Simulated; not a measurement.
Species: C₂H₃I, charge 0, singlet. C2H3I (SMILES C=CI).
B3LYP-D3(BJ)/def2-TZVP minimum from the program:
```xyz
6

C     -2.4353     0.3634     0.1627
C     -1.2336     0.9101     0.1519
I      0.5467    -0.1869    -0.0466
H     -2.5965    -0.7019     0.0692
H     -3.3107     0.9944     0.2691
H     -1.0558     1.9716     0.2441
```
Charge 0, spin multiplicity 1.

Atomisation energy term by term, kcal/mol (programs: the program). Radicals and triplets start from unrestricted determinants; spin-orbit coupling is neglected. Correlated methods leave the cores frozen (noble-gas shells, and filled d and f shells in the p block). Past Kr the def2 sets carry scalar-relativistic core potentials. CBS(X,Y): correlation extrapolated as X^-3, Hartree-Fock from the larger set. A bracket is a step between two methods taken in the basis named. Where a partner has so few electrons that a lower coupled-cluster level is exact, that level stands in. Spin-orbit terms, left out, reach several kcal/mol for Br and I, and more for heavier atoms.

```tsv
term	basis	kcal/mol
Hartree-Fock	def2-QZVPP	375.77
CCSD correlation	CBS(def2-TZVPP,def2-QZVPP)	130.73
(T)	CBS(def2-TZVPP,def2-QZVPP)	10.61
CCSDT(Q) - CCSD(T)	def2-SVP	0.45
minus zero-point energy	B3LYP-D3(BJ)/def2-TZVP, harmonic	-26.08
sum: D0		491.5
```
